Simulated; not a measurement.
Reaction (isomerisation): `CO[SiH2]CO` → `CC(O)O[SiH3]`

Computed with an electronic-structure code on PBE0-D4/def2-TZVP structures; ΔE is electronic, products minus reactants. CCSD(T)/CBS is the MP2 limit (def2-TZVPP, def2-QZVPP) plus CCSD(T) − MP2 in def2-TZVPP, frozen cores. DFT in def2-TZVPP. Each species was taken in one conformer, which may not be the lowest.

```csv
level,ΔE (kJ/mol)
PBE-D4,-34.1
HF/def2-QZVPP,-46.2
```

What does CCSD(T)/CBS give? (An estimate is asked.)

Computed: -39.8 kJ/mol. The listed levels differ from it by 5.7, -6.4 kJ/mol.

Largest T1 diagnostic among the species: 0.011.

In def2-TZVPP, CCSD(T) changes the Hartree–Fock value by +4.6 kJ/mol (the triples alone add −0.1 kJ/mol) and MP2 changes it by +3.7 kJ/mol. From PBE to PBE0 (25 % exact exchange), in def2-TZVPP and without D4, ΔE moves by −3.7 kJ/mol.

CCSD(T)/CBS has its own doubt, a few kJ/mol and more with outer-core shells, so smaller differences from it don't rank the levels.

Wall times of runs on species here (13 atoms): PBE-D4/def2-TZVPP single point (2 runs), 2.4 to 2.6 s each; CCSD(T)/def2-TZVPP single point (2 runs), 3.2 to 3.7 min each. They ran on 4 threads of Arm Neoverse V2. The hosts were shared, and the program was a development build.
